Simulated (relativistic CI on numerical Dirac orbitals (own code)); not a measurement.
## Rf C: computed level list

Calculated at this level of theory: Dirac-Coulomb-Breit CI, orbitals from a KLI potential per configuration, model QED, unscaled Slater integrals (own radial code, finite nucleus).

CI space (outside the closed core 1s2): 2s2 2p, 2s 2p2, 2p3, 2s2 3s, 2s2 3p, 2s2 3d, 2p2 3s, 2p2 3p, 2p2 3d, 2s 2p 3s, 2s 2p 3p, 2s 2p 3d, 2s2 4s, 2s2 4p, 2s2 4d, 2s2 4f. Levels of other configurations are missing.

The lowest level is 2s2 2p 2P°_1/2, with 100 % of that term; Hund's rules for 2s2 2p give 2P° with J = 1/2, in agreement.

| No. | Configuration | Term | J | E (10³ cm⁻¹) | % | jj configuration (%) |
| --- | --- | --- | --- | --- | --- | --- |
| 1 | 2s2 2p | 2P° | 1/2 | 0 | 100 | 2p1/2 (100) |
| 2 | 2s 2p2(3P) | 4P | 1/2 | 4081 | 46 | 2s 2p1/2^2 (100) |
| 3 | 2s2 2p | 2P° | 3/2 | 61552 | 99 | 2p3/2 (99) |
| 4 | 2s 2p2(3P) | 4P | 3/2 | 64372 | 89 | 2s 2p1/2 2p3/2 (100) |
| 5 | 2s 2p2(1D) | 2D | 5/2 | 64692 | 66 | 2s 2p1/2 2p3/2 (100) |
| 6 | 2s 2p2(1D) | 2D | 3/2 | 65762 | 60 | 2s 2p1/2 2p3/2 (100) |
| 7 | 2s 2p2(3P) | 2P | 1/2 | 65791 | 67 | 2s 2p1/2 2p3/2 (100) |
| 8 | 2p3 | 2P° | 3/2 | 69879 | 49 | 2p3/2 (99) |
| 9 | 2s 2p2(3P) | 4P | 5/2 | 126124 | 66 | 2s 2p3/2^2 (100) |
| 10 | 2s 2p2(1S) | 2S | 1/2 | 127599 | 67 | 2s 2p3/2^2 (100) |
| 11 | 2s 2p2(3P) | 2P | 3/2 | 127612 | 57 | 2s 2p3/2^2 (100) |
| 12 | 2p3 | 4S° | 3/2 | 130710 | 56 | 2p1/2 2p3/2^2 (100) |
| 13 | 2p3 | 2D° | 5/2 | 130838 | 100 | 2p1/2 2p3/2^2 (100) |
| 14 | 2p3 | 2P° | 1/2 | 131674 | 100 | 2p1/2 2p3/2^2 (100) |
| 15 | 2p3 | 2P° | 3/2 | 192988 | 50 | 2p3/2^3 (100) |
| 16 | 2s2 3s | 2S | 1/2 | 201579 | 98 | 3s (98) |
| 17 | 2s2 3p | 2P° | 1/2 | 202818 | 97 | 3p1/2 (97) |
| 18 | 2s 2p 3s | 4P° | 1/2 | 204248 | 87 | 2s 2p1/2 3s (99) |
| 19 | 2s 2p 3s | 4P° | 3/2 | 204513 | 57 | 2s 2p1/2 3s (100) |
| 20 | 2s 2p 3s | 2P° | 1/2 | 205055 | 96 | 2s 2p1/2 3s (99) |
| 21 | 2s 2p 3p | 4D | 1/2 | 205263 | 72 | 2s 2p1/2 3p1/2 (100) |
| 22 | 2s 2p 3p | 4D | 3/2 | 205511 | 38 | 2s 2p1/2 3p1/2 (100) |
| 23 | 2s 2p 3p | 4P | 1/2 | 206341 | 44 | 2s 2p1/2 3p1/2 (99) |
| 24 | 2p2(3P) 3s | 4P | 1/2 | 208972 | 44 | 2p1/2^2 3s (98) |
| 25 | 2p2(1S) 3p | 2P° | 1/2 | 209867 | 47 | 2p1/2^2 3p1/2 (98) |
| 26 | 2s2 3p | 2P° | 3/2 | 221020 | 99 | 3p3/2 (99) |
| 27 | 2s2 3d | 2D | 3/2 | 221655 | 98 | 3d3/2 (98) |
| 28 | 2s 2p 3p | 4P | 3/2 | 223678 | 32 | 2s 2p1/2 3p3/2 (100) |
| 29 | 2s 2p 3p | 2D | 5/2 | 223962 | 43 | 2s 2p1/2 3p3/2 (100) |
| 30 | 2s 2p 3p | 2D | 3/2 | 224051 | 42 | 2s 2p1/2 3p3/2 (100) |
| 31 | 2s 2p 3p | 2P | 1/2 | 224091 | 45 | 2s 2p1/2 3p3/2 (100) |
| 32 | 2s 2p 3d | 4F° | 3/2 | 224204 | 66 | 2s 2p1/2 3d3/2 (100) |
| 33 | 2s 2p 3d | 2F° | 5/2 | 224493 | 39 | 2s 2p1/2 3d3/2 (100) |
| 34 | 2s 2p 3d | 2P° | 3/2 | 224657 | 30 | 2s 2p1/2 3d3/2 (100) |
| 35 | 2s 2p 3d | 4D° | 1/2 | 224708 | 51 | 2s 2p1/2 3d3/2 (100) |
| 36 | 2s2 3d | 2D | 5/2 | 225726 | 98 | 3d5/2 (98) |
| 37 | 2p2(1S) 3p | 2P° | 3/2 | 228206 | 33 | 2p1/2^2 3p3/2 (91) |
| 38 | 2s 2p 3d | 4P° | 5/2 | 228311 | 32 | 2s 2p1/2 3d5/2 (100) |
| 39 | 2s 2p 3d | 2F° | 7/2 | 228593 | 43 | 2s 2p1/2 3d5/2 (100) |
| 40 | 2s 2p 3d | 2F° | 5/2 | 228724 | 43 | 2s 2p1/2 3d5/2 (100) |
| 41 | 2p2(1S) 3d | 2D | 3/2 | 228729 | 43 | 2p1/2^2 3d3/2 (99) |
| 42 | 2s 2p 3d | 2P° | 3/2 | 228816 | 37 | 2s 2p1/2 3d5/2 (93) |
| 43 | 2p2(1S) 3d | 2D | 5/2 | 232855 | 37 | 2p1/2^2 3d5/2 (99) |
| 44 | 2s 2p 3s | 4P° | 5/2 | 266041 | 100 | 2s 2p3/2 3s (100) |
| 45 | 2s 2p 3s | 2P° | 3/2 | 266450 | 73 | 2s 2p3/2 3s (100) |

Energies count from the lowest computed level; ° marks odd parity. Percentages are summed over parent terms; the parents shown are those of the largest component, closed shells are left out there. Filled j subshells are mostly left out of the jj labels.

The mean weight of the leading LS term, summed over parents, in these 45 levels is 63 %, and that of the leading jj configuration (from the same eigenvectors) 99 %, so jj coupling describes them better and the LS labels are nominal.

At this charge energies of transitions that change n are usually good to better than 1 %, and those within a shell (Δn = 0) to a few per cent.

LS names give the leading component of a level, which can be under half, so a name can repeat, a term be missing and a line seem to break the LS rules.

Time and hardware: the run behind this took 0.82 s (wall time) on one thread (processor not recorded).
